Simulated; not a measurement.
`B[SiH](Cl)BN` + silanol → `B[SiH](Cl)O[SiH3]` + `BN` at 600 K and 1 bar (cleavage of the Si–B bond).

Gas-phase electronic energies from the program, PBE0-D4/def2-TZVP geometries. CCSD(T)/CBS is the MP2 limit (def2-TZVPP, def2-QZVPP) plus CCSD(T) − MP2 in def2-TZVPP, frozen cores. This one scheme is used for every species. One conformer a species, not always the lowest.

```tsv
species	CCSD(T)/CBS energy (Eh)	H − E (kJ/mol)	S (J/(mol·K))
`B[SiH](Cl)BN`	-856.81167	256.4	469.0
`O[SiH3]`	-366.69042	135.7	307.9
`B[SiH](Cl)O[SiH3]`	-1141.61292	233.1	513.3
`BN`	-81.93499	155.9	270.2
```

H − E and S are ideal-gas, rigid-rotor, harmonic terms from PBE0-D4/def2-TZVP, for one conformer and one mirror image of each species. 1 Eh = 2625.50 kJ/mol, R = 8.31446 J/(mol·K).

By hand: ΔE, ΔH, ΔS and ΔG.

ΔE = (-1141.61292) + (-81.93499) − (-856.81167) − (-366.69042) = -0.04582 Eh = -120.3 kJ/mol. Δ(H − E) = 233.1 + 155.9 − 256.4 − 135.7 = -3.1, so ΔH = -123.4 kJ/mol. ΔS = 513.3 + 270.2 − 469.0 − 307.9 = 6.6 J/(mol·K). ΔG = -123.4 − 600 × (6.6)/1000 = -127.4 kJ/mol.

By hand: the equilibrium constant, and the temperature at which ΔG would vanish if ΔH and ΔS stayed fixed.

log₁₀ K = −ΔG/(RT ln 10) = 11.1. ΔH and −TΔS have one sign here, so there is no such temperature.

The number of gas molecules stays the same, so ΔS is small and ΔH decides. A doubt of 5 kJ/mol in ΔE shifts log₁₀ K by 0.4 here. Other conformers and mirror images would add mixing entropy, several J/(mol·K) or more a flexible species. Modes under 60 cm⁻¹, often nearly free rotors, make the harmonic entropy too high. These are equilibria of isolated gas molecules and say nothing of rates. Largest T1 diagnostic: 0.013 (customary marks: 0.02 for closed shells, 0.045 for open ones).

ΔS is within the doubt of such terms, so its sign, and with it that verdict, could turn.

Wall times of runs on species here (6 to 11 atoms): PBE0-D4/def2-TZVPP single point (4 runs), 0.65 to 3.7 s each on 2 to 4 threads; CCSD(T)/def2-QZVPP single point, 18 s on 2 threads; PBE0-D4/def2-TZVP relaxation (4 runs), 3.3 s to 2.1 min each on 2 to 4 threads; PBE0-D4/def2-TZVP vibrational analysis (4 runs), 9 s to 5.3 min each on 2 to 4 threads. They ran on Arm Neoverse V2 or Intel Xeon at 2.8 GHz (where recorded). Some hosts were shared with other jobs. The program was a development build.
